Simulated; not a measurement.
Kinetic energies: the exact non-interacting value of the Kohn-Sham orbitals and orbital-free approximations, as 100 (|E| - |E exact|)/|E exact|, negative where the magnitude is too small. Species: Eu+ [Xe] 4f7 6s1; Cn [Rn] 5f14 6d10 7s2. Calculated with a radial shooting solver on a logarithmic mesh with Libxc functionals: non-relativistic Kohn-Sham, r2SCAN, spin-polarised, spherical densities, point nucleus; meta-GGA in the generalised Kohn-Sham scheme. Every spin shell is full or empty, so the densities are truly spherical. Functionals are evaluated on that one density, not self-consistently.

| functional | Eu+ | Cn |
|---|---|---|
| exact (hartree) | 10423.7 | 40936.9 |
| Thomas-Fermi | -5.01 | -4.13 |
| von Weizsacker | -61.49 | -68.39 |
| TF + vW | +33.51 | +27.48 |
| TF + vW/9 | -0.73 | -0.62 |
| TF + vW/5 | +2.70 | +2.19 |
| LC94 | 0.00 | +0.05 |
| APBEK | +0.04 | +0.06 |
| revAPBEK | +0.20 | +0.17 |
| Perdew 92 | -0.72 | -0.61 |
| Thakkar | -0.72 | -0.86 |
| Pearson | -0.92 | -0.73 |
| LKT | +17.50 | +14.04 |
| PG1 | +13.68 | +10.91 |
| DePristo-Kress | -0.19 | -0.19 |
| Ernzerhof | -0.49 | -0.44 |

Time and hardware: of two timed runs behind this, the shorter took 0.24 s of wall time and the longer 0.34 s, on one thread of Arm Neoverse V2. The hosts were shared, so the times are rough.
